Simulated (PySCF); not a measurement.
Lowest empty level (eV) of eight silicon and germanium compounds: PBE beside r2SCAN, computed with PySCF for isolated molecules in the bases named; differences from unrounded values. The eight are the first of their class met in an unordered collection, after screening for sound electronic states; none was chosen by its value. Each molecule has one DFT geometry for both levels.

```tsv
molecule	basis	r2SCAN	PBE	difference
C2H4FNOSi, SMILES C(F)[SiH2]N=C=O	def2-TZVP	-0.33	-0.72	-0.39
CH7FOSi2, SMILES OC[SiH2][SiH2]F	def2-TZVP	-1.10	-1.43	-0.33
C2H5NOSi, SMILES O[SiH2]CC#N	def2-TZVP	-0.70	-1.16	-0.46
Si(H)2(Br)(OMe) (CH5BrOSi), SMILES CO[SiH2]Br	def2-TZVP	-0.25	-0.66	-0.41
Si(F)(OH)2(OMe) (CH₅FO₃Si), SMILES F[Si](OC)(O)O	def2-TZVP	0.20	-0.48	-0.69
C3H5NOSi, SMILES N1=CC=C[Si@H]1O	def2-TZVP	-2.97	-3.09	-0.12
C₂H₃Cl₂FSi, SMILES C=C[Si](F)(Cl)Cl	def2-TZVP	-2.04	-2.23	-0.19
Si(Cl)2(OH)(NH2) (Cl2H3NOSi), SMILES O[Si](Cl)(Cl)N	def2-TZVP	-0.18	-0.70	-0.52
```

PBE lies below r2SCAN in 8 and above it in 0 of the eight; the mean signed difference is -0.39 and the largest -0.69 eV.
